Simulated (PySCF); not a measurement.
This PySCF input asks for the NMR shieldings of SMILES CC#C[C@H](S)C#C[CH2][GeH3], C₇H₁₀GeS; the geometry comes from GFN2-xTB.

```python
import basis_set_exchange as bse
import numpy as np
from pyscf import gto, dft
from pyscf.prop import nmr

atoms = """
C    -3.706274   -1.369039   -0.713814
C    -2.745060   -0.587323    0.029457
C    -1.955801    0.041804    0.677448
C    -0.996666    0.862131    1.382211
S    -1.145656    2.637267    0.807751
C     0.357294    0.400211    1.174876
C     1.491226    0.072671    0.955664
C     2.845982   -0.343668    0.692279
Ge    3.234459   -0.317957   -1.252601
H    -3.190250   -2.039594   -1.400514
H    -4.316699   -1.959472   -0.031026
H    -4.356375   -0.707221   -1.285826
H    -1.236280    0.918389    2.449780
H    -0.848432    2.379681   -0.464326
H     3.539713    0.324646    1.209640
H     3.000912   -1.353364    1.082179
H     2.323377   -1.242396   -1.992507
H     3.047882    1.051386   -1.819552
H     4.646843   -0.743739   -1.508582
"""
names = dict.fromkeys(["C", "S", "Ge", "H"], "pcSseg-1")
basis = {el: gto.basis.parse(bse.get_basis(n, elements=[el], fmt="nwchem")) for el, n in names.items()}
mol = gto.M(atom=atoms, basis=basis, charge=0, verbose=0)
mf = dft.RKS(mol, xc="PBE0")
mf.grids.level = 2
mf.grids.alignment = dft.numint.BLKSIZE   # the property module wants whole blocks of grid points
mf.conv_tol = 1e-9
mf.kernel()

calc = nmr.RKS(mf)   # GIAO
C = mf.mo_coeff
Co = C[:, mf.mo_occ > 0]
resp = mf.gen_response(singlet=True, hermi=2)
def vind(x):   # induced exchange potential for any number of trial vectors
    d = np.einsum("pi,xij,qj->xpq", C, 2 * x.reshape(-1, C.shape[1], Co.shape[1]), Co, optimize=True)
    return np.einsum("xpq,pi,qj->xij", resp(d - d.transpose(0, 2, 1)), C, Co, optimize=True).ravel()
mo1, _ = nmr.rhf.solve_mo1(calc, with_cphf=vind)
sigma = calc.kernel(mo1)
for i, s in enumerate(sigma):   # ppm
    w = np.linalg.eigvalsh((s + s.T) / 2)
    print("%2d %-2s iso %8.1f  s11 %8.1f  s22 %8.1f  s33 %8.1f" % (i, mol.atom_pure_symbol(i), w.mean(), *w))
```

Question: What does it print?

Answer: 
```
 0 C  iso    182.0  s11    174.7  s22    174.9  s33    196.4
 1 C  iso     98.4  s11     21.1  s22     32.5  s33    241.7
 2 C  iso    103.0  s11      5.4  s22     21.5  s33    282.1
 3 C  iso    161.1  s11    152.5  s22    163.7  s33    167.2
 4 S  iso    401.4  s11     84.4  s22    370.8  s33    748.9
 5 C  iso    102.7  s11      3.4  s22     27.2  s33    277.6
 6 C  iso     97.6  s11     13.2  s22     34.8  s33    244.8
 7 C  iso    186.5  s11    178.1  s22    178.9  s33    202.6
 8 Ge iso   1555.6  s11   1481.3  s22   1507.2  s33   1678.3
 9 H  iso     29.7  s11     24.3  s22     28.5  s33     36.2
10 H  iso     29.7  s11     24.4  s22     27.6  s33     37.0
11 H  iso     29.7  s11     24.5  s22     28.0  s33     36.5
12 H  iso     27.9  s11     23.8  s22     25.4  s33     34.6
13 H  iso     28.8  s11     24.5  s22     28.1  s33     33.7
14 H  iso     29.7  s11     23.6  s22     28.3  s33     37.2
15 H  iso     29.7  s11     23.6  s22     28.2  s33     37.2
16 H  iso     28.0  s11     21.6  s22     23.6  s33     38.9
17 H  iso     28.0  s11     21.6  s22     23.6  s33     38.9
18 H  iso     28.0  s11     21.1  s22     22.3  s33     40.6
```

These numbers come from an equivalent density-fitted implementation of the same equations, which agrees with the script to about 0.01 ppm for H and up to a few tenths of a ppm for heavy atoms, so last digits may differ.

Relativistic effects, spin–orbit coupling among them, are left out; they matter for Ge and for the light atoms bonded to it.

Size and cost of the density-fitted run: 234 basis functions, 56 s wall time on 1 thread of an Arm Neoverse V1, shared host; peak memory 1.2 GiB.
